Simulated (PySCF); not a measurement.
NICS in one family of compounds.

Definitions: NICS(0) = −σiso at the ring centroid; NICS(1) = −σiso and NICS(1)zz = −σzz at ±1 Å along the ring normal z. Level: GIAO PBE0/pcSseg-1 (PySCF, non-relativistic, gas phase) on the GFN2-xTB geometries, one conformer each. Atom numbers follow the mapped SMILES.

Problem. Order these rings by mean NICS(1)zz, lowest (most negative) first (ppm).
A. ring C5–C6–Si7–C8 in `[CH2:1]=[CH:2][O:3]/[CH:4]=[C:5]1/[CH2:6][SiH2:7][C:8]1=[CH2:9]`
B. ring C5–C6–C7–O8–C9 in `[CH2:1]=[C:2]([SiH2:3][CH3:4])[c:5]1[cH:6][cH:7][o:8][cH:9]1`
C. ring C4–C5–C6–Si8 in `[CH2:1]=[CH:2][O:3][C:4]1=[CH:5][C:6](=[CH2:7])[Si@H:8]1[CH3:9]`
D. ring C2–C3–C4–C7–C8–O9 in `[CH2:1]=[C:2]1[CH:3]=[C:4]([SiH2:5][CH3:6])[CH:7]=[CH:8][O:9]1`
E. ring C4–C5–C6–Si8–C9 in `[CH2:1]=[CH:2][O:3][C:4]1=[CH:5][C:6](=[CH2:7])[SiH2:8][CH2:9]1`

Solution. B (-25.5), E (0.0), C (1.8), A (3.3), D (7.8).

```
               SMILES                                                      ring  NICS(0)  NICS(1)  NICS(1)zz  HOMA  rms pucker (Å)  ring atoms with four or more neighbours
  C=C([SiH2]C)c1ccoc1         5-membered ring with O; formal bonds all aromatic    -11.6    -10.0      -25.5  0.47            0.00                                        0
C=COC1=CC(=C)[SiH2]C1  5-membered ring with Si; formal bonds 1 double, 4 single     -1.8     -2.7        0.0     –            0.01                                        2
C=COC1=CC(=C)[Si@H]1C  4-membered ring with Si; formal bonds 1 double, 3 single     -2.0     -3.2        1.8     –            0.00                                        1
C=CO/C=C1/C[SiH2]C1=C          4-membered ring with Si; formal bonds all single      2.9     -1.2        3.3     –            0.00                                        2
C=C1C=C([SiH2]C)C=CO1   6-membered ring with O; formal bonds 2 double, 4 single      5.0      0.8        7.8  0.00            0.00                                        0
```

NICS(0) gives another order. The isotropic NICS(1) gives another order. HOMA uses Krygowski's 1993 parameters; it is left out where a ring has a four-coordinate atom, a triple bond, no multiple bond or a kind of bond without parameters. NICS(1) and NICS(1)zz are means over the two faces.

Run times: 5 timed runs behind this (PBE0/pcSseg-1 NMR shielding; inputs of 19 atoms) took 71 to 94 s of wall time each (median 83 s), on one thread of Arm Neoverse N1. The hosts were shared with other jobs.
